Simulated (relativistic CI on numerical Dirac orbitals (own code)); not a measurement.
## Radial parameters of Th⁷²⁺

Computed by Dirac-Coulomb-Breit CI, orbitals from a KLI potential per configuration, model QED (radiative potential, 1s self-energy scaled to tabulated hydrogen-like ionisation energies), unscaled Slater integrals (own radial code, finite nucleus).

Slater integrals F^k, G^k are unscaled and averaged over j, outside the closed core [Ne]; ζ comes from projecting the Hamiltonian with its Breit term on Σ l·s of the shell.

- 3s2 3p5 3d: ζ(3p) = 4.8675e+06, F^2(3p,3d) = 679850, G^1(3p,3d) = 710080, G^3(3p,3d) = 477230, ζ(3d) = 625190 cm⁻¹; <r>(3p) = 0.1439, <r^2>(3p) = 0.02412, <r>(3d) = 0.1294, <r^2>(3d) = 0.01934 (bohr units).
- 3s 3p6 3d: G^2(3s,3d) = 566840, ζ(3d) = 627420 cm⁻¹; <r>(3s) = 0.1436, <r^2>(3s) = 0.02369, <r>(3d) = 0.1295, <r^2>(3d) = 0.01935 (bohr units).
- 3s2 3p5 4s: ζ(3p) = 4.9009e+06, G^1(3p,4s) = 95093 cm⁻¹; <r>(3p) = 0.1434, <r^2>(3p) = 0.02396, <r>(4s) = 0.2715, <r^2>(4s) = 0.08333 (bohr units).

Averages of the first 10 configurations, taken without configuration mixing, which lowers the lowest level and can move excited configurations by several eV; other configurations of the list can lie among them:

| Configuration | Parity | States | Average energy above the lowest level (eV) |
| --- | --- | --- | --- |
| 3s2 3p6 | even | 1 | 0.6 |
| 3s2 3p5 3d | odd | 60 | 748.5 |
| 3s 3p6 3d | even | 20 | 1652.1 |
| 3s2 3p5 4s | odd | 12 | 4055.4 |
| 3s2 3p5 4p | even | 36 | 4406.0 |
| 3s2 3p5 4d | odd | 60 | 4714.4 |
| 3s2 3p5 4f | even | 84 | 4884.4 |
| 3s 3p6 4s | even | 4 | 4963.4 |
| 3p6 3d2 | even | 45 | 3318.7 |
| 3p5 3d3 | odd | 720 | 4062.9 |

Timing: the run behind this needed 2.5 s of wall time on one thread of Arm Neoverse N1. The host was shared with other jobs, which can slow a run.
